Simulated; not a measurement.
## Two structures, one formula

The two ends of one reaction step of CH6BrFSi, singlet (PBE0-D4/def2-TZVP).

A:

Si1  (-0.689, 0.729, -0.518)
F2  (0.698, -2.661, -0.164)
H3  (-0.908, 2.147, -0.890)
H4  (-1.978, 0.000, -0.500)
C5  (0.270, 0.533, 1.055)
H6  (0.731, -2.084, -0.895)
Br7  (0.494, -0.152, -2.223)
H8  (1.231, 1.048, 0.991)
H9  (0.449, -0.524, 1.261)
H10  (-0.298, 0.962, 1.885)
(Å)

B:

Si1  (-1.197, 0.057, -0.003)
F2  (-0.681, -0.795, -1.277)
H3  (-1.978, 1.195, -0.546)
H4  (-2.081, -0.844, 0.776)
C5  (0.268, 0.617, 0.976)
H6  (1.267, -1.190, -1.745)
Br7  (2.692, -1.252, -1.737)
H8  (0.925, 1.251, 0.376)
H9  (0.850, -0.233, 1.338)
H10  (-0.065, 1.196, 1.843)
(Å)

Computed with an electronic-structure code (basis: def2-TZVPP); correlated methods freeze the cores. Filled d shells of the heavier atoms are correlated. The def2 sets are not built for correlating such inner shells, so the correlated values are less sure here. B3LYP uses VWN-RPA correlation.

Problem. Which structure is lower at CCSD(T), and by how much? (Judge from chemistry; the value comes from the calculation.)

Solution. By the calculation: B, by 34.7 kJ/mol (electronic energy, against the other). By their contacts, A is a complex of CH₅BrSi ([CH3][SiH2][Br]) + HF and B is a complex of CH₅FSi ([CH3][SiH2][F]) + HBr.

All methods give the same order:

```csv
method,E(B) − E(A) (kJ/mol)
SPW92,-21.2
PBE-D4,-20.8
BLYP-D4,-34.9
r2SCAN-D4,-31.3
B97M-V,-40.5
PBE0-D4,-21.8
B3LYP-D4,-35.2
r2SCAN0-D4,-29.3
BHLYP-D4,-37.6
CAM-B3LYP-D4,-41.8
wB97X-V,-33.3
wB97M-V,-31.6
B2PLYP,-37.6
PBE-QIDH,-25.8
RPA on PBE,-40.2
HF,-49.3
MP2,-29.1
CCSD,-37.4
CCSD(T),-34.7
```

No T1 diagnostic of these runs exceeds 0.009.

Labels in which every atom is bracketed show which atoms are joined, not bond orders.

For scale, one of the runs: CCSD(T)/def2-TZVPP, 236 basis functions, launched by `dft run in.yaml --threads 8 --pin off --events-out ev --progress --plain --max-ram 19148MiB`. The run took 92 s on 8 CPU threads of an Arm Neoverse V1 (shared host), with 4.4 GiB of host memory at its peak.
